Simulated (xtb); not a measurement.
xtb was given this input:
```
$ xtb mol.xyz --gfn 0 --chrg 1 --uhf 1 --etemp 10000 --json

# file mol.xyz
17

Si    -0.25310907    -2.10767374    -1.16153954
Si    -0.00493928     0.00604900    -0.00649941
Si    -0.37198370     2.10080515    -1.15812306
Si    -1.70641778    -0.05581147     1.71192735
Si     2.33502040     0.05813586     0.61132287
H     -1.61992800    -2.10188582    -1.67691024
H     -0.01411831    -3.24864787    -0.28647268
H      0.70579989    -2.06426398    -2.26262025
H     -0.17709254     3.25390838    -0.28784835
H     -1.74309288     2.03186722    -1.65786410
H      0.57339102     2.10400946    -2.27198950
H     -3.05772283    -0.04371138     1.16609495
H     -1.44627122    -1.27496059     2.47362373
H     -1.44995516     1.12167623     2.53780823
H      2.53239503    -1.12441119     1.44608538
H      3.22171230     0.05213011    -0.54527641
H      2.49489495     1.27322203     1.40613391
```

Q: Predict the partial charges in atom order from GFN0-xTB (xtb).

A: Si1 0.38, Si2 0.13, Si3 0.38, Si4 0.38, Si5 0.38, H6 -0.06, H7 -0.05, H8 -0.06, H9 -0.05, H10 -0.06, H11 -0.06, H12 -0.05, H13 -0.06, H14 -0.06, H15 -0.06, H16 -0.05, H17 -0.06

Q: Predict the total energy (a free energy at this electronic temperature) from GFN0-xTB.

A: -14.260767 Ha
